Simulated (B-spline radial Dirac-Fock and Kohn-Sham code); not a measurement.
**X-ray scattering factor of B³⁺**

System: the B³⁺ ion, 1s2, inside a Watson sphere of charge -3 and radius 1.8 Å (a model of the Madelung potential; inside it an electron's potential energy is raised by 24.0 eV).

Model: configuration-average Dirac-Fock orbitals. Program: a B-spline atomic structure program. f₀ is the Fourier transform of the spherical electron density, S the Waller-Hartree incoherent function, and s = sin θ/λ. The electron scattering factor follows from the Mott-Bethe formula f_e = 0.023934 Å⁻¹·(Z − f₀)/s².

| s (Å⁻¹) | f₀ | S | f_e (Å) |
| --- | --- | --- | --- |
| 0 | 2.000 | 0.000 | – |
| 0.05 | 1.995 | 0.010 | 28.771 |
| 0.1 | 1.979 | 0.041 | 7.230 |
| 0.15 | 1.954 | 0.091 | 3.240 |
| 0.2 | 1.919 | 0.159 | 1.843 |
| 0.25 | 1.876 | 0.241 | 1.196 |
| 0.3 | 1.825 | 0.335 | 0.844 |
| 0.35 | 1.767 | 0.438 | 0.632 |
| 0.4 | 1.704 | 0.548 | 0.493 |
| 0.45 | 1.637 | 0.660 | 0.397 |
| 0.5 | 1.567 | 0.773 | 0.329 |
| 0.6 | 1.421 | 0.991 | 0.238 |
| 0.7 | 1.274 | 1.189 | 0.182 |
| 0.8 | 1.131 | 1.360 | 0.145 |
| 0.9 | 0.998 | 1.502 | 0.118 |
| 1 | 0.875 | 1.617 | 0.099 |
| 1.1 | 0.765 | 1.708 | 0.084 |
| 1.2 | 0.667 | 1.778 | 0.072 |
| 1.4 | 0.505 | 1.872 | 0.055 |
| 1.6 | 0.383 | 1.927 | 0.043 |
| 1.8 | 0.292 | 1.957 | 0.035 |
| 2 | 0.225 | 1.975 | 0.029 |
| 2.5 | 0.121 | 1.993 | 0.019 |
| 3 | 0.069 | 1.998 | 0.013 |
| 3.5 | 0.042 | 1.999 | 0.010 |
| 4 | 0.026 | 2.000 | 0.007 |
| 5 | 0.012 | 2.000 | 0.005 |
| 6 | 0.006 | 2.000 | 0.003 |

f₀ starts at the number of electrons, 2, and has fallen to half at s ≈ 0.90 Å⁻¹. The sum of ⟨r²⟩ over the electrons is 0.2836 bohr². For an ion f_e diverges as s goes to zero, because of the net charge.

Values without a named source are computed, but for edge energies of neutral atoms, which are taken from tables.
